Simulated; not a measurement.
Species: Fm+. Configuration: [Xe] 4f14 5d10 5f12 6s1 6p6 7s2 (not the ground configuration).

Calculated with a radial shooting solver on a logarithmic mesh with Libxc functionals: scalar-relativistic Kohn-Sham, LDA (Slater exchange, Perdew-Wang correlation), spin-polarised, spherical densities, finite nucleus; open shells are filled with parallel spins first (spin-orbit coupling, left out, can overturn this in heavy ions); Fermi nuclear charge, rms radius 5.89 fm (estimated from 0.836 A^(1/3) + 0.57 fm).

Energy parts (Ry):
part                        energy
total                  -69347.5073
kinetic                 84694.3739
electron-nucleus      -178412.1071
Hartree                 25437.2647
exchange-correlation    -1067.0388

Orbitals (lengths in bohr, moments of r in powers of bohr; <r^-3> diverges for s and p1/2):
[
 {"orbital": "1s up", "occ.": "1", "eigenvalue (Ry)": "-10471.36", "<r^2>": "0.0002052", "<r^-3>": "-", "<1/r>": "143.6", "<r>": "0.01201"},
 {"orbital": "1s down", "occ.": "1", "eigenvalue (Ry)": "-10471.35", "<r^2>": "0.0002052", "<r^-3>": "-", "<1/r>": "143.6", "<r>": "0.01201"},
 {"orbital": "2s up", "occ.": "1", "eigenvalue (Ry)": "-2024.319", "<r^2>": "0.003030", "<r^-3>": "-", "<1/r>": "33.92", "<r>": "0.05035"},
 {"orbital": "2s down", "occ.": "1", "eigenvalue (Ry)": "-2024.313", "<r^2>": "0.003030", "<r^-3>": "-", "<1/r>": "33.92", "<r>": "0.05035"},
 {"orbital": "2p up", "occ.": "3", "eigenvalue (Ry)": "-1628.311", "<r^2>": "0.002845", "<r^-3>": "68270", "<1/r>": "26.91", "<r>": "0.04812"},
 {"orbital": "2p down", "occ.": "3", "eigenvalue (Ry)": "-1628.305", "<r^2>": "0.002845", "<r^-3>": "68270", "<1/r>": "26.91", "<r>": "0.04812"},
 {"orbital": "3s up", "occ.": "1", "eigenvalue (Ry)": "-524.9827", "<r^2>": "0.01945", "<r^-3>": "-", "<1/r>": "12.39", "<r>": "0.1302"},
 {"orbital": "3s down", "occ.": "1", "eigenvalue (Ry)": "-524.9579", "<r^2>": "0.01945", "<r^-3>": "-", "<1/r>": "12.39", "<r>": "0.1302"},
 {"orbital": "3p up", "occ.": "3", "eigenvalue (Ry)": "-417.1186", "<r^2>": "0.02162", "<r^-3>": "17120", "<1/r>": "10.45", "<r>": "0.1364"},
 {"orbital": "3p down", "occ.": "3", "eigenvalue (Ry)": "-417.0928", "<r^2>": "0.02162", "<r^-3>": "17120", "<1/r>": "10.45", "<r>": "0.1364"},
 {"orbital": "3d up", "occ.": "5", "eigenvalue (Ry)": "-335.1131", "<r^2>": "0.01815", "<r^-3>": "1750", "<1/r>": "9.592", "<r>": "0.1247"},
 {"orbital": "3d down", "occ.": "5", "eigenvalue (Ry)": "-335.0913", "<r^2>": "0.01815", "<r^-3>": "1750", "<1/r>": "9.592", "<r>": "0.1247"},
 {"orbital": "4s up", "occ.": "1", "eigenvalue (Ry)": "-140.5365", "<r^2>": "0.08821", "<r^-3>": "-", "<1/r>": "5.434", "<r>": "0.2796"},
 {"orbital": "4s down", "occ.": "1", "eigenvalue (Ry)": "-140.5153", "<r^2>": "0.08821", "<r^-3>": "-", "<1/r>": "5.434", "<r>": "0.2796"},
 {"orbital": "4p up", "occ.": "3", "eigenvalue (Ry)": "-105.4177", "<r^2>": "0.1055", "<r^-3>": "4704", "<1/r>": "4.664", "<r>": "0.3050"},
 {"orbital": "4p down", "occ.": "3", "eigenvalue (Ry)": "-105.3969", "<r^2>": "0.1055", "<r^-3>": "4704", "<1/r>": "4.664", "<r>": "0.3049"},
 {"orbital": "4d up", "occ.": "5", "eigenvalue (Ry)": "-74.20143", "<r^2>": "0.1141", "<r^-3>": "445.3", "<1/r>": "4.207", "<r>": "0.3151"},
 {"orbital": "4d down", "occ.": "5", "eigenvalue (Ry)": "-74.17873", "<r^2>": "0.1140", "<r^-3>": "445.3", "<1/r>": "4.207", "<r>": "0.3150"},
 {"orbital": "4f up", "occ.": "7", "eigenvalue (Ry)": "-42.60517", "<r^2>": "0.1078", "<r^-3>": "102.7", "<1/r>": "3.869", "<r>": "0.3048"},
 {"orbital": "4f down", "occ.": "7", "eigenvalue (Ry)": "-42.57668", "<r^2>": "0.1078", "<r^-3>": "102.8", "<1/r>": "3.869", "<r>": "0.3047"},
 {"orbital": "5s up", "occ.": "1", "eigenvalue (Ry)": "-33.00938", "<r^2>": "0.3590", "<r^-3>": "-", "<1/r>": "2.520", "<r>": "0.5667"},
 {"orbital": "5s down", "occ.": "1", "eigenvalue (Ry)": "-32.93423", "<r^2>": "0.3585", "<r^-3>": "-", "<1/r>": "2.522", "<r>": "0.5663"},
 {"orbital": "5p up", "occ.": "3", "eigenvalue (Ry)": "-21.71050", "<r^2>": "0.4647", "<r^-3>": "1221", "<1/r>": "2.138", "<r>": "0.6434"},
 {"orbital": "5p down", "occ.": "3", "eigenvalue (Ry)": "-21.61840", "<r^2>": "0.4638", "<r^-3>": "1224", "<1/r>": "2.141", "<r>": "0.6428"},
 {"orbital": "5d up", "occ.": "5", "eigenvalue (Ry)": "-11.02019", "<r^2>": "0.6278", "<r^-3>": "96.84", "<1/r>": "1.794", "<r>": "0.7435"},
 {"orbital": "5d down", "occ.": "5", "eigenvalue (Ry)": "-10.91062", "<r^2>": "0.6262", "<r^-3>": "97.22", "<1/r>": "1.797", "<r>": "0.7425"},
 {"orbital": "5f up", "occ.": "7", "eigenvalue (Ry)": "-1.33573", "<r^2>": "1.418", "<r^-3>": "11.78", "<1/r>": "1.236", "<r>": "1.078"},
 {"orbital": "5f down", "occ.": "5", "eigenvalue (Ry)": "-1.21702", "<r^2>": "1.454", "<r^-3>": "11.72", "<1/r>": "1.231", "<r>": "1.088"},
 {"orbital": "6s up", "occ.": "1", "eigenvalue (Ry)": "-5.37016", "<r^2>": "1.719", "<r^-3>": "-", "<1/r>": "1.072", "<r>": "1.240"},
 {"orbital": "6s down", "occ.": "0", "eigenvalue (Ry)": "-5.24473", "<r^2>": "1.733", "<r^-3>": "-", "<1/r>": "1.067", "<r>": "1.245"},
 {"orbital": "6p up", "occ.": "3", "eigenvalue (Ry)": "-2.72292", "<r^2>": "2.755", "<r^-3>": "189.3", "<1/r>": "0.8276", "<r>": "1.564"},
 {"orbital": "6p down", "occ.": "3", "eigenvalue (Ry)": "-2.63018", "<r^2>": "2.812", "<r^-3>": "184.1", "<1/r>": "0.8187", "<r>": "1.579"},
 {"orbital": "7s up", "occ.": "1", "eigenvalue (Ry)": "-0.83986", "<r^2>": "11.87", "<r^-3>": "-", "<1/r>": "0.3841", "<r>": "3.255"},
 {"orbital": "7s down", "occ.": "1", "eigenvalue (Ry)": "-0.82782", "<r^2>": "12.10", "<r^-3>": "-", "<1/r>": "0.3802", "<r>": "3.286"}
]

The highest occupied level is 7s down at -11.263 eV. The configuration is held as typed, so some empty levels lie below it. The spin density at the nucleus is 3387 e/bohr^3 (1s 10, 2s 0, 3s -8, 4s 5, 5s -30, 6s 3400, 7s 10). The density falls to 0.001 e/bohr^3 at r = 4.64 bohr.

Timing: the run behind this took 0.73 s of wall time on one thread (processor not recorded).
